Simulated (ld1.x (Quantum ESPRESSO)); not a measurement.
## How hard is this magnesium (Mg) RRKJ potential?

```json
{"Element": "magnesium (Mg)", "Generator": "ld1.x (Quantum ESPRESSO) 7.5", "Type": "norm-conserving RRKJ (Kleinman–Bylander form)", "Functional": "LDA (PZ)", "Relativity": "scalar-relativistic", "Frozen core": "[He]", "Valence charge": "10", "Reference configuration": "2s2 2p6 3s2 3p0", "Partial waves": "2s (bound): rc 0.75 bohr; 2p (bound): rc 0.85 bohr", "Local potential": "all-electron potential smoothed inside 0.60 bohr (lloc = -1)", "Core correction": "Bessel-smoothed model core inside 0.45 bohr", "rho0": "0.01"}
```

Occupied shells without a wave of their own: 3s. They enter only through the test configuration that unscreens the potential, and ld1.x also counts them in the model core charge.

The pseudo-atom Hamiltonian at the reference potential is diagonalised in spherical Bessel functions j_l(qr) that vanish at 20 bohr, with q² up to the cutoff. All-electron valence levels (Ry): 2s -5.8273, 3s -0.3519, 2p -3.4335, 3p -0.1012.

**Question.** How do the lowest levels (Ry) of each channel move with the cutoff, and are there ghosts?

**Answer.**

```csv
cutoff (Ry),s #1,s #2,s #3,p #1,p #2,d #1,f #1,Σ f·Δε (mRy)
8,-3.7601,-0.2276,0.0198,-0.4972,0.0061,0.0550,0.1095,22000.2
25,-4.1819,-0.2610,0.0151,-1.2799,-0.0342,0.0549,0.1095,16393.8
50,-4.5071,-0.2782,0.0128,-2.2033,-0.0666,0.0549,0.1095,10168.2
100,-5.2759,-0.3208,0.0075,-3.2514,-0.0959,0.0549,0.1095,2257.0
180,-5.7655,-0.3481,0.0042,-3.4326,-0.1007,0.0549,0.1095,136.0
400,-5.8273,-0.3516,0.0038,-3.4335,-0.1007,0.0549,0.1095,0.0
```

Result: no extra level below or beside the all-electron valence levels (s, p, d, f tested); 10 mRy is reached at 260 Ry and 1 mRy at 300 Ry.

ld1.x takes every shell without a wave as core, so the model core holds the 3s electrons as well and exchange and correlation see them twice. This cancels in the reference configuration, but the file is broken for other ones, and its errors say nothing about a proper core correction. Its largest configuration-test error is -1064 meV.

Time and hardware: the calculation behind this needed 1.7 s on one thread (processor not recorded).
